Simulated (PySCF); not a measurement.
trans-butane (C4H10), singlet, geometry from GFN2-xTB; B3LYP/6-31G in PySCF.

Starting point, a job that works:

Input for PySCF:
```python
from pyscf import gto, scf, dft

mol = gto.Mole()
mol.atom = '''
    C     0.699727    1.812145   -0.011762
    C     0.706754    0.288539    0.002899
    C    -0.706754   -0.288539   -0.002899
    C    -0.699727   -1.812145    0.011762
    H     1.715451    2.200964   -0.007348
    H    -1.715451   -2.200964    0.007348
    H     0.180119    2.199633    0.862117
    H     0.194253    2.182731   -0.901124
    H    -0.194253   -2.182731    0.901124
    H    -0.180119   -2.199633   -0.862117
    H     1.249124   -0.080315   -0.870905
    H     1.234992   -0.063414    0.892195
    H    -1.234992    0.063414   -0.892195
    H    -1.249124    0.080315    0.870905
'''
mol.basis = '6-31g'
mol.charge = 0
mol.spin = 0
mol.verbose = 5
mol.build()

mf = dft.RKS(mol)
mf.xc = 'b3lyp'
mf.kernel()
```

It converges to -158.41975 Eh.

Edit:
```diff
 mol.atom = '''
-    C     0.699727    1.812145   -0.011762
-    C     0.706754    0.288539    0.002899
-    C    -0.706754   -0.288539   -0.002899
-    C    -0.699727   -1.812145    0.011762
-    H     1.715451    2.200964   -0.007348
-    H    -1.715451   -2.200964    0.007348
-    H     0.180119    2.199633    0.862117
-    H     0.194253    2.182731   -0.901124
-    H    -0.194253   -2.182731    0.901124
-    H    -0.180119   -2.199633   -0.862117
-    H     1.249124   -0.080315   -0.870905
-    H     1.234992   -0.063414    0.892195
-    H    -1.234992    0.063414   -0.892195
-    H    -1.249124    0.080315    0.870905
+C     1.32229258    3.42445866   -0.02222702
+C     1.33557225    0.54525961    0.00547869
+C    -1.33557225   -0.54525961   -0.00547869
+C    -1.32229258   -3.42445866    0.02222702
+H     3.24173180    4.15921834   -0.01388478
+H    -3.24173180   -4.15921834    0.01388478
+H     0.34037626    4.15670342    1.62916449
+H     0.36708457    4.12476332   -1.70287779
+H    -0.36708457   -4.12476332    1.70287779
+H    -0.34037626   -4.15670342   -1.62916449
+H     2.36050214   -0.15177318   -1.64577276
+H     2.33379597   -0.11983562    1.68600394
+H    -2.33379597    0.11983562   -1.68600394
+H    -2.36050214    0.15177318    1.64577276
 '''
```

### Question
What does the program do after this edit?

### Answer
Coordinates in bohr were typed where the program reads ångström. The run ends without an error, but with the wrong result: -156.64756 Eh against -158.41975 Eh for the correct input (1112.1 kcal/mol). Signs: nuclear repulsion 69.46 Eh in place of 131.25 Eh.

Edit:
```diff
 mol.basis = '6-31g'
-mol.charge = 0
+mol.charge = 1
 mol.spin = 0
```

### Question
What happens when this is run?

### Answer
The charge was typed as 1. The program stops before any SCF cycle: `RuntimeError: Electron number 33 and spin 0 are not consistent`.

Edit:
```diff
 mol.atom = '''
-    C     0.699727    1.812145   -0.011762
-    C     0.706754    0.288539    0.002899
-    C    -0.706754   -0.288539   -0.002899
-    C    -0.699727   -1.812145    0.011762
-    H     1.715451    2.200964   -0.007348
-    H    -1.715451   -2.200964    0.007348
-    H     0.180119    2.199633    0.862117
-    H     0.194253    2.182731   -0.901124
-    H    -0.194253   -2.182731    0.901124
-    H    -0.180119   -2.199633   -0.862117
-    H     1.249124   -0.080315   -0.870905
-    H     1.234992   -0.063414    0.892195
-    H    -1.234992    0.063414   -0.892195
-    H    -1.249124    0.080315    0.870905
+C     0.69972710    1.81214548   -0.01176203
+C     0.70675440    0.28853896    0.00289920
+C    -0.70675440   -0.28853896   -0.00289920
+C    -0.69972710   -1.81214548    0.01176203
+H     1.71545059    2.20096356   -0.00734751
+H    -1.71545059   -2.20096356    0.00734751
+H     0.18011936    2.19963272    0.86211672
+H     0.19425279    2.18273075   -0.90112412
+H    -0.19425279   -2.18273075    0.90112412
+H    -0.18011936   -2.19963272   -0.86211672
+H     1.24912394   -0.08031491   -0.87090544
+H     1.23499164   -0.06341428    0.89219486
+H    -1.23499164    0.06341428   -0.89219486
+H    -1,24912394    0.08031491    0.87090544
 '''
```

### Question
What does the program do after this edit?

### Answer
A coordinate of atom 14 has a decimal comma. The run doesn't converge: `SCF not converged.`.

Edit:
```diff
 mol.charge = 0
-mol.spin = 0
+mol.spin = 1
 mol.build()
```

### Question
Predict the outcome of the edited job.

### Answer
spin was given the multiplicity 2S+1, but PySCF reads 2S. The program stops before any SCF cycle: `RuntimeError: Electron number 34 and spin 1 are not consistent`.
